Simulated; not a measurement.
`C=CS[Si](Cl)(Cl)Cl` and `Cl[Si](Cl)(Cl)[TeH]` differ in one atom or group.

PBE0-D4/def2-TZVP geometries, multiplicity 1. Each molecule was computed in one conformer, which needn't be the lowest.

Elements past krypton have def2 core potentials.

| property | `C=CS[Si](Cl)(Cl)Cl` |
| --- | --- |
| size of the dipole moment (B3LYP/def2-TZVPP) / D | 1.50 |
| size of the dipole moment (ωB97M-V/def2-TZVPP) / D | 1.54 |
| HOMO energy (PBE0/def2-TZVPP) / eV | -7.18 |
| HOMO–LUMO gap (ωB97M-V/def2-TZVPP) / eV | 10.67 |
| HOMO–LUMO gap (B3LYP/def2-TZVPP) / eV | 6.08 |
| HOMO energy (PBE/def2-TZVPP) / eV | -6.08 |

(1) What does the change do to each property? (Best estimate.)

Results:

(1) Computed: 
```csv
property,`Cl[Si](Cl)(Cl)[TeH]`,shift
size of the dipole moment (B3LYP/def2-TZVPP) / D,1.22,-0.28
size of the dipole moment (ωB97M-V/def2-TZVPP) / D,1.17,-0.37
HOMO energy (PBE0/def2-TZVPP) / eV,-7.07,0.11
HOMO–LUMO gap (ωB97M-V/def2-TZVPP) / eV,9.53,-1.14
HOMO–LUMO gap (B3LYP/def2-TZVPP) / eV,5.12,-0.96
HOMO energy (PBE/def2-TZVPP) / eV,-5.99,0.09
```

With PBE0 the HOMO rises by 0.11 eV and the LUMO falls by 0.81 eV, so the gap narrows by about 0.92 eV. PBE moves the HOMO by 0.09 eV and ωB97M-V by 0.14 eV. Dipoles are sizes alone; their direction can turn.

B3LYP here is the variant with VWN-RPA as its local correlation; programs differ in this.

Spin–orbit coupling is left out; it splits and shifts lone-pair levels of the heavy atoms by tenths of an eV.

Positive LUMOs are unbound, so they and the gaps depend on the basis.

Wall times of runs on species here (6 to 10 atoms): PBE0-D4/def2-TZVPP single point (2 runs), 3.4 to 6 s each on 2 to 4 threads, plus one NVIDIA H100 GPU for one of the runs; PBE0-D4/def2-TZVP vibrational analysis, 2 min on 4 threads. The processor was AMD EPYC 7R13 (where recorded). Some hosts and some GPUs were shared, and the program was a development build.
